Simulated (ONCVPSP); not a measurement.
# PW91 ONCV dataset for vanadium, scalar-relativistic all-electron reference.

| Item | Value |
| --- | --- |
| Element | vanadium |
| Generator | ONCVPSP 4.0.1 |
| Type | optimised norm-conserving Vanderbilt (ONCV) |
| Functional | PW91 |
| Relativity | scalar-relativistic |
| Frozen core | [Ne] 3s2 |
| Valence charge | 11 |
| Reference configuration | 3p6 3d3 4s1.5 (charge +0.5) |
| Partial waves | 4s: rc 2.10 bohr, ncon 5, nbas 9, qcut 2.8 1/bohr, 2 projectors, debl 0.8 Ha; 3p: rc 0.90 bohr, ncon 4, nbas 7, qcut 7.3 1/bohr, 2 projectors, debl 2.6 Ha; 3d: rc 1.30 bohr, ncon 3, nbas 7, qcut 11.5 1/bohr, 3 projectors, debl 1.6 Ha |
| Local potential | polynomial inside 0.70 bohr (lpopt 4, dvloc0 0 Ha) |
| Core correction | none |

All-electron outer shells of the reference configuration (PW91, scalar-relativistic, ld1.x):

```csv
shell,level (eV),outermost node (bohr),outermost maximum (bohr)
3s,-73.87,0.38,0.82
3p,-47.72,0.35,0.84
3d,-8.81,–,0.90
4s,-7.76,1.17,2.69
```

Problem. Does the generator finish with these settings?

Solution. No. ONCVPSP 4.0.1 stopped with "optimize: ERROR ps0norm > uunorm, code will stop": the continuity conditions at rc already need more norm inside rc than the all-electron wave has, so norm conservation cannot be met. It happened in the s channel.

Timing: the ONCVPSP run behind this lasted 0.33 s of wall time on one thread (processor not recorded).
